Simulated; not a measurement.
Task: The mean radii <r> (bohr) of the occupied orbitals of an atom or ion are listed with their occupations. Calculated with a radial shooting solver on a logarithmic mesh with Libxc functionals: Dirac Kohn-Sham, relativistic LDA (MacDonald-Vosko exchange, VWN5 correlation), spin-unpolarised, spherical densities, finite nucleus; Fermi nuclear charge, rms radius of each element as measured or else 0.836 A^(1/3) + 0.57 fm.

orbital  occ.      <r>
1s1/2       2  0.01006
2s1/2       2  0.04125
2p1/2       2  0.03212
2p3/2       4  0.04524
3s1/2       2   0.1091
3p1/2       2   0.1009
3p3/2       4   0.1242
3d3/2       4   0.1058
3d5/2       6   0.1122
4s1/2       2   0.2339
4p1/2       2   0.2293
4p3/2       4   0.2721
4d3/2       4   0.2633
4d5/2       6   0.2747
4f5/2       6   0.2538
4f7/2       8   0.2591
5s1/2       2   0.4620
5p1/2       2   0.4694
5p3/2       4   0.5521
5d3/2       4   0.5814
5d5/2       6   0.6053
6s1/2       1   0.8973
6p1/2       2   0.9371
5f5/2       6   0.6797
5f7/2       7   0.6923

Name the element and its charge.

Result: Z = 111, roentgenium, charge +17: Rg17+ in [Xe] 4f14 5d10 5f(5/2: 6, 7/2: 7) 6s1 6p(1/2: 2, 3/2: 0). The 1s radius gives Z: for a bare nucleus <r> = (2 gamma + 1)/(2Z) with gamma = sqrt(1 - (Z/c)^2), 0.009788 bohr for Z = 111, and screening makes it slightly larger (0.01006 here). The occupations add up to 94, and the charge is Z minus that.

Time and hardware: the calculation behind this took 0.16 s of wall time on one thread (processor not recorded).
